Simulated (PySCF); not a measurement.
# Relativistic terms along the 18-electron series

Hartree-Fock calculated with PySCF 2.14 for the closed shells 1s1/2, 2s1/2, 2p1/2, 2p3/2, 3s1/2, 3p1/2, 3p3/2, each ion in its own even-tempered s, p basis with a Gaussian nucleus. DC is four-component Dirac-Coulomb; Gaunt and Breit enter at first order (for levels, after relaxing the spinors in their mean field); X2C-1e keeps the bare 1/r₁₂; QED is absent.

Interval 4p3/2 − 4p1/2 (empty levels) in eV:

| ion | bare X2C-1e | screened X2C-1e | DC | DC+Breit | bare/DC+Breit | screened/DC+Breit |
| --- | --- | --- | --- | --- | --- | --- |
| Mn⁷⁺ | 0.3506 | 0.3223 | 0.3171 | 0.3086 | 1.136 | 1.044 |
| Ge¹⁴⁺ | 1.823 | 1.708 | 1.690 | 1.655 | 1.102 | 1.032 |
| Sb³³⁺ | 21.78 | 20.89 | 20.80 | 20.52 | 1.061 | 1.018 |
| Pr⁴¹⁺ | 44.63 | 43.03 | 42.93 | 42.41 | 1.052 | 1.015 |
| Gd⁴⁶⁺ | 66.38 | 64.16 | 64.06 | 63.33 | 1.048 | 1.013 |
| Tm⁵¹⁺ | 95.80 | 92.79 | 92.71 | 91.72 | 1.044 | 1.012 |
| Os⁵⁸⁺ | 153.8 | 149.3 | 149.3 | 147.8 | 1.040 | 1.010 |
| At⁶⁷⁺ | 268.4 | 261.1 | 261.5 | 259.1 | 1.036 | 1.008 |
| No⁸⁴⁺ | 690.2 | 673.1 | 675.9 | 670.0 | 1.030 | 1.005 |

**Question.** Estimate the missing row, Zr²²⁺.

**Answer.** The calculation gives bare X2C-1e 6.306; screened X2C-1e 5.983; DC 5.942; DC+Breit 5.841; bare/DC+Breit 1.080; screened/DC+Breit 1.024.

The bare one-electron operator overshoots most at low Z (ratio 1.14 for Mn⁷⁺, 1.03 for No⁸⁴⁺), because the two-electron spin-orbit terms, set mainly by the inner electrons, fall against the nuclear term as σ/Z; here (ratio − 1) × Z is 3.4 for the first ion and 3.1 for the last. From Z = 32 to 102 the DC+Breit interval grows as Z to the power 5.18.

Run times: 10 timed runs behind this took 2 to 4.5 min of wall time each (median 2.6 min), on one thread of various Arm Neoverse and Intel Xeon processors. The hosts were shared with other jobs, which can slow a run.
